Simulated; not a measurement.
Gd(OMe)3 (C3H9GdO3), 16 atoms. Hardware: 4 threads of Arm Neoverse V2 on a shared host.

In the def2 sets Gd takes a core potential; there is no spin–orbit coupling. Correlated methods freeze 10 core orbitals; core or outer-core shells of Gd are correlated, in sets that lack core-valence functions.

Task: How many basis functions does each of these runs have, and roughly what does it cost? HSE06-D4/def2-TZVP, charge 0 octet, energy, from earlier orbitals; MP2/def2-TZVP, charge 0 octet, energy, from earlier orbitals; PBE0-D4/def2-SVP, charge 0 octet, energy with a search over starts; r2SCAN-D4/def2-TZVP, charge 0 octet, energy, from earlier orbitals; PBE0-D4/def2-SVP, charge 0 octet, energy, from earlier orbitals; PBE-D4/def2-SVP, charge 0 octet, energy, from earlier orbitals; HF/def2-TZVP, charge 0 octet, energy and forces, from earlier orbitals; r2SCAN-D4/def2-SVP, charge 0 octet, relaxation, 17 steps; PBE0-D4/def2-TZVP, charge 0 octet, energy and forces, from earlier orbitals; PBE-D4/def2-TZVP, charge 0 octet, energy, from earlier orbitals.

Result: Other jobs shared the machine, so times can vary by a factor of up to 3. A dash marks memory too small to be measured apart from the calling script's.

| run | functions | fitting or Cholesky vectors | wall time | peak host memory (GiB) |
| --- | --- | --- | --- | --- |
| PBE-D4/def2-SVP, charge 0 octet, energy, from earlier orbitals | 206 | 2134 | 6.5 s | – |
| PBE0-D4/def2-SVP, charge 0 octet, energy, from earlier orbitals | 206 | 2029 | 9 s | 0.88 |
| PBE-D4/def2-TZVP, charge 0 octet, energy, from earlier orbitals | 332 | 2185 | 11 s | 0.78 |
| PBE0-D4/def2-SVP, charge 0 octet, energy with a search over starts | 206 | 2029 | 14 s | 0.88 |
| r2SCAN-D4/def2-TZVP, charge 0 octet, energy, from earlier orbitals | 332 | 2185 | 22 s | 0.91 |
| HF/def2-TZVP, charge 0 octet, energy and forces, from earlier orbitals | 332 | 2737 | 23 s | 1.9 |
| MP2/def2-TZVP, charge 0 octet, energy, from earlier orbitals | 332 | 2427 | 25 s | 1.5 |
| HSE06-D4/def2-TZVP, charge 0 octet, energy, from earlier orbitals | 332 | 2339 | 27 s | 1.8 |
| PBE0-D4/def2-TZVP, charge 0 octet, energy and forces, from earlier orbitals | 332 | 2339 | 29 s | 1.7 |
| r2SCAN-D4/def2-SVP, charge 0 octet, relaxation, 17 steps | 206 | 2134 | 2.4 min | – |
